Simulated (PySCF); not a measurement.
**Eu(NC)2 at several levels of theory**

Computed with PySCF 2.14.0 (density fitting, no spin-orbit coupling) at the geometry relaxed with PBE:

```xyz
5
Eu(NC)2 (singlet in the valence; each metal's 4f electrons, 7 of them, lie in its core potential, out of spins and levels)
Eu    0.0386   -0.2479    0.0000
N    -0.1069    0.6859    2.2896
C     0.0638   -0.4097    2.7270
N    -0.1069    0.6859   -2.2896
C     0.0638   -0.4097   -2.7270
```

| level | basis | state | HOMO (eV) | gap (eV) | charge on Eu1 (e) | population of f-type functions on Eu1 (polarisation alone where 4f lies in the core) | dipole about the centre of mass (D) | largest force component (eV/Å) |
| --- | --- | --- | --- | --- | --- | --- | --- | --- |
| PBE | Eu lcecp-0-SVP with ECP53, N def2-SVP, C def2-SVP | singlet | – | – | 0.80 | 0.02 | 1.94 | 0.01 |
| M06-L | the same | singlet | – | – | 1.05 | 0.02 | 2.19 | 0.82 |
| HF | the same | singlet | – | – | 1.19 | 0.02 | 2.92 | 3.83 |
| revPBE | the same | singlet | – | – | 0.82 | 0.02 | 1.97 | 0.29 |
| BLYP | the same | singlet | – | – | 0.74 | 0.02 | 1.94 | 0.10 |
| PBE0 | Eu def2-SVP with ECP28, N def2-SVP, C def2-SVP | octet | -7.52 | 5.20 | 0.97 | 7.01 | 2.11 | 1.29 |

In the lcecp rows the 4f levels are missing from HOMO and gap, and the state counts the valence alone.

HOMO and gap are taken over both spins. Charges are Mulliken's, which hang on the basis. The relaxation used the grid (50, 194), these runs (75, 302) or, all-electron (x2c bases, spin-free X2C Hamiltonian), (99, 590).

Question: What does PBE with Eu lcecp-0-TZVP with ECP53, N def2-TZVP, C def2-TZVP give here?

Answer: state singlet, charge on Eu1 (e) 1.08, population of f-type functions on Eu1 (polarisation alone where 4f lies in the core) 0.03, dipole about the centre of mass (D) 2.05, largest force component (eV/Å) 0.73. Time: 18 s on 2 threads of Arm Neoverse N1, on a shared host, from free ions and atoms.

A frequency check found unstable modes (1, the lowest at -36 cm⁻¹), so the relaxed geometry is a saddle point, or these are noise. An lcecp potential fixes the number of 4f electrons, so in runs with it no electron can move into or out of that shell.

Rows with open f shells in the valence may stand above their lowest state, and their gaps can end on f levels.
